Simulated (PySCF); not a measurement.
Compound: C3H8O2Si2.
InChI=1S/C3H8O2Si2/c4-2-1-3-5-7-6/h1-3H,7H2,6H3/b3-1-

The calculation used PySCF 2.14.0, density-fitted response routines, TDDFT B3LYP/def2-SVPD, vertical, gas phase, core orbitals frozen in the response. Isolated species at its GFN2-xTB geometry (one conformer only). Torsions of this conformer, `[O:1]=[CH:2]/[CH:3]=[CH:4]\[O:5][SiH2:6][SiH3:7]`: O1–C2–C3–C4 -7°, C3–C4–O5–Si6 -11°, C4–O5–Si6–Si7 91°.

Broadening: Gaussians 0.3 eV wide at half height, area fixed by f = 4.319×10⁻⁹ ∫ε dν̃. The cross-section is σ = 3.8235×10⁻²¹ ε cm², given in Mb (10⁻¹⁸ cm²). The width is an assumption, not a result. The curve ends short of the highest state used, and states not computed would add to its high-energy end.

| λ (nm) | σ (Mb) |
| --- | --- |
| 212.1 | 20.39 |
| 215.9 | 18.17 |
| 219.6 | 9.40 |
| 223.4 | 2.87 |
| 227.2 | 0.62 |
| 230.9 | 0.54 |
| 234.7 | 2.04 |
| 238.5 | 5.45 |
| 242.2 | 9.24 |
| 246.0 | 10.64 |
| 249.8 | 8.47 |
| 253.5 | 5.08 |
| 257.3 | 3.07 |
| 261.1 | 4.18 |
| 264.8 | 8.68 |
| 268.6 | 15.65 |
| 272.4 | 21.74 |
| 276.2 | 23.46 |
| 279.9 | 20.17 |
| 283.7 | 13.97 |
| 287.5 | 7.93 |
| 291.2 | 3.83 |
| 295.0 | 1.54 |
| 298.8 | 0.54 |
| 302.5 | 0.20 |
| 306.3 | 0.15 |
| 310.1 | 0.24 |
| 313.8 | 0.43 |
| 317.6 | 0.69 |
| 321.4 | 0.96 |
| 325.1 | 1.16 |
| 328.9 | 1.25 |
| 332.7 | 1.20 |
| 336.4 | 1.04 |
| 340.2 | 0.81 |
| 344.0 | 0.57 |
| 347.8 | 0.37 |
| 351.5 | 0.22 |
| 355.3 | 0.12 |
| 359.1 | 0.06 |
| 362.8 | 0.03 |
| 366.6 | 0.01 |
| 370.4 | 0.01 |
| 374.1 | 0.00 |

Q: Where are the band maxima, and which computed states make them?

A: 329 nm (3.76 eV), ε about 330, made up of S1 (100%); 275 nm (4.50 eV), ε about 6200, made up of S2 (100%); 246 nm (5.05 eV), ε about 2800, made up of S3 (100%); 213 nm (5.81 eV), ε about 5500, made up of S4 (17%) and S5 (81%) (ε in L mol⁻¹ cm⁻¹; maxima over ε = 5, shares over 10%). The states used: S1 3.76 eV (f 0.0037); S2 4.50 eV (f 0.069); S3 5.05 eV (f 0.031); S4 5.75 eV (f 0.012); S5 5.82 eV (f 0.050); S6 6.09 eV (f 0.0086); S7 6.27 eV (f 0.0063); S8 6.45 eV (f 0.0099).

Q: What would ε be at 4.50 eV, the highest of these maxima, with half the width (0.15 eV)?

A: About 12300 L mol⁻¹ cm⁻¹ against 6160, a factor of about 2.00; a lone state at its own centre would give exactly 2.

Q: Coming from long wavelengths, where does ε first pass 100 L mol⁻¹ cm⁻¹?

A: At about 347 nm (3.57 eV), 0.19 eV below S1.

Q: On this curve, what absorbance would a 10⁻⁵ mol/L sample give at 222 nm over a 1 cm path?

A: 222 nm is 5.585 eV, where ε is about 1200 L mol⁻¹ cm⁻¹, so A = ε c l ≈ 0.012 (Beer–Lambert, with the gas-phase spectrum and the assumed width).

The TDDFT B3LYP/def2-SVPD run behind this (15 atoms in its input) needed 71 s of wall time on one thread of Arm Neoverse N1, with a peak memory of 0.86 GiB. The host was shared with other jobs.
